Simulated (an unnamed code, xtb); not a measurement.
**C4H5F3S: which of two isomers lies lower**

Structure I: `FC(F)(F)C[C@@H]1CS1`, a singlet. Structure II: `F[C@@H]1CCC(F)(F)S1`, a singlet. Both are isolated molecules in the gas phase, relaxed with r2SCAN-D4/def2-SVP; the shapes shown needn't be the lowest conformers.

I (Å):

```xyz
13

C    -0.0161    1.3313    0.7259
C    -0.1606   -0.0727    0.1895
C    -0.6321   -0.0811   -1.2454
C    -2.0781    0.0485   -1.5446
F     0.8538    2.0529   -0.0062
F    -1.1901    1.9922    0.7102
F     0.4273    1.3281    1.9927
S    -1.3981   -1.6082   -1.8744
H    -0.8723   -0.6135    0.8322
H     0.8198   -0.5644    0.2862
H     0.0601    0.3959   -1.9512
H    -2.7703    0.1177   -0.6973
H    -2.3778    0.6236   -2.4276
```

II (Å):

```xyz
13

C    -0.0293    1.9842   -0.6240
C    -0.2488    0.6918    0.1492
C     1.0628   -0.0721    0.0427
C     1.4163   -0.0897   -1.4324
F     0.7248    2.8476    0.1492
F     2.7339   -0.2896   -1.6468
F     0.7731   -1.1101   -2.0644
S     0.8631    1.5258   -2.1497
H    -0.9571    2.5097   -0.9023
H    -1.0675    0.1204   -0.3170
H    -0.5294    0.9265    1.1876
H     1.8620    0.4648    0.5757
H     1.0129   -1.1074    0.4122
```

Quicker runs give these differences E(II) − E(I): GFN2-xTB −9.8 kcal/mol; HF/STO-3G −29.9 kcal/mol (at GFN2-xTB geometries); r2SCAN-D4/def2-SVP//GFN2-xTB −1.5 kcal/mol.

Q: Estimate E(II) − E(I) at the level CCSD(T)/def2-SVP + ΔMP2/def2-TZVPP.

A: Not settled: CCSD(T)/def2-SVP + ΔMP2/def2-TZVPP gives E(II) − E(I) = −2.6 kcal/mol, but this leans on the basis-set step: CCSD(T) alone gives +0.5 kcal/mol.

Level by level:

```tsv
level	geometry	E(II) − E(I) (kcal/mol)	departure from the last row (kcal/mol)	job, with rough time for the two
GFN2-xTB	GFN2-xTB	−9.8	−7.2	optimisation
HF/STO-3G	GFN2-xTB	−29.9	−27.3	single point, 0.4 s
r2SCAN-D4/def2-SVP//GFN2-xTB	GFN2-xTB	−1.5	+1.1	single point, 3.6 s
r2SCAN-D4/def2-SVP	r2SCAN-D4/def2-SVP	−1.3	+1.3	optimisation, 30 s
HF/def2-SVP	r2SCAN-D4/def2-SVP	+2.9	+5.4	part of the CCSD(T) run
MP2/def2-SVP	r2SCAN-D4/def2-SVP	+2.0	+4.6	part of the CCSD(T) run
CCSD(T)/def2-SVP	r2SCAN-D4/def2-SVP	+0.5	+3.1	single point
CCSD(T)/def2-SVP + ΔMP2/def2-TZVPP	r2SCAN-D4/def2-SVP	−2.6		single point, 87 s
```

As drawn, both hold the same kinds of bond in the same numbers. Structure I has a 3-membered ring, II a 5-membered ring.

HF/def2-SVP, MP2/def2-SVP put the two in the other order. CCSD(T)/def2-SVP finds them nearly level. The largest departure from CCSD(T)/def2-SVP + ΔMP2/def2-TZVPP is that of HF/STO-3G, 27.3 kcal/mol. The last row adds to CCSD(T) the change of the MP2 difference between the two basis sets, here −3.1 kcal/mol, a large step that makes the value less sure.

With thermal terms from frequencies at re-optimised GFN2-xTB minima (ideal gas, soft modes damped towards free rotors, one conformer each, 298.15 K, 1 atm): the zero-point term adds +0.8 kcal/mol; ΔH is −2.1 and ΔG −0.9 kcal/mol.

The correlated steps freeze 12 core orbitals. Run with the unnamed code, xtb 6.7.1; the last row on 4 threads of Arm Neoverse V1 on a shared host.
